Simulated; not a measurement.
CH5BN, SMILES `B[N+]C` (charge 1, multiplicity 3).

Cartesian coordinates (Å):
SMILES: B[N+]C
```xyz
8

B     -1.5148     0.4126    -0.0174
N     -0.1016     0.1148    -0.0872
C      1.1527    -0.3132    -0.3949
H     -1.8969     1.0867     0.8809
H     -2.1939    -0.0488    -0.8809
H      1.8212     0.5626    -0.5290
H      1.5748    -0.8769     0.4626
H      1.1586    -0.9378    -1.3021
```
Charge +1, spin multiplicity 3.

Problem. Give the natural occupations of the active orbitals, the CASSCF energy and the corrected energy for frozen-core SC-NEVPT2@CASSCF(6e,6o)/cc-pVTZ // B3LYP-D3(BJ)/def2-TZVP run with an electronic-structure code.

Solution. 
The natural occupations is 1.99, 1.98, 1.00, 1.00, 0.02, 0.01 and the CASSCF energy is -119.6435 Ha. The corrected energy is -120.0087 Ha.
